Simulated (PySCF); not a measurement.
# Telling isomers of C5H4F3NO apart by NMR

No solvent model, averaged over atoms made equivalent by symmetry, fast rotation or ring inversion, single conformer, no relativistic terms. Coordinates at the GFN2-xTB level; shielding tensors at PBE0/pcSseg-1 (GIAO); PySCF 2.14.0 with density-fitted response routines.

δ = σ(ref) − σ, references computed at the same level: ¹H and ¹³C against TMS. Splittings of carbon signals by F and P are missing where no couplings were computed. Where no couplings were computed, multiplicities follow the n + 1 count of equivalent neighbours, and m marks all less simple cases (inequivalent or close neighbours, rings, F or P nearby). Acid and N–H amide carbonyl carbons lie up to 10 ppm further downfield in solution (hydrogen bonding). Shifts are as computed. Against solution values, carbons near 30 ppm lie about +3 ppm off and those near 130 ppm about +5 ppm (rms about the fit 2.1 ppm; single classes can miss by 10 ppm). Of 1328 compounds with measured shifts, 309 miss one by over three times the rms of a fit or turn the order of signals round; such compounds aren't used in these exercises. Signals without a measured value on file couldn't be tested in this way; 1H shifts scatter by 0.2 ppm about their fit, and single ones miss by 0.5 ppm. OH and NH positions are gas-phase values without hydrogen bonding to other molecules.

(1) Tabulate the signals of `CNC(=O)C#CC(F)(F)F`, `CO/C(C#N)=C\C(F)(F)F` and their relative energies.

(2) What is the quickest way to tell CNC(=O)C#CC(F)(F)F from CO/C(C#N)=C\C(F)(F)F?

## Answers

(1) 
| SMILES | carbon types | δC | δH | E rel. (kcal/mol) |
| --- | --- | --- | --- | --- |
| CNC(=O)C#CC(F)(F)F | 4×C 1×CH3 | 151.4, 123.8, 87.0, 75.7, 26.3 | 5.03 (br, 1H), 3.19 (d, 3H) | 1.6 |
| CO/C(C#N)=C\C(F)(F)F | 3×C 1×CH 1×CH3 | 145.4, 131.3, 119.5, 117.6, 59.8 | 5.82 (m, 1H), 4.15 (s, 3H) | 0.0 |

Energies are electronic energies at PBE0/pcSseg-1 on these geometries, without zero-point or thermal terms, each for the one conformer computed, which needn't be the lowest.

(2) Both give the same number of carbon signals, but DEPT or the intensities differ. The first has an alkyne carbon (C) at 75.7 ppm, the second a β carbon of an enol-ether or enamine type C=C (CH) at 119.5 ppm. Their most deshielded carbons lie at 151.4 and 145.4 ppm. In the proton spectra the most deshielded non-exchanging signals are 3.19 (d, 3H) and 5.82 (m, 1H).

Of two timed runs behind this (PBE0/pcSseg-1 NMR shielding; inputs of 14 atoms), the shorter needed 27 s of wall time and the longer 31 s, on one thread of Arm Neoverse V1 or Arm Neoverse V2. The hosts were shared, so the times are rough.
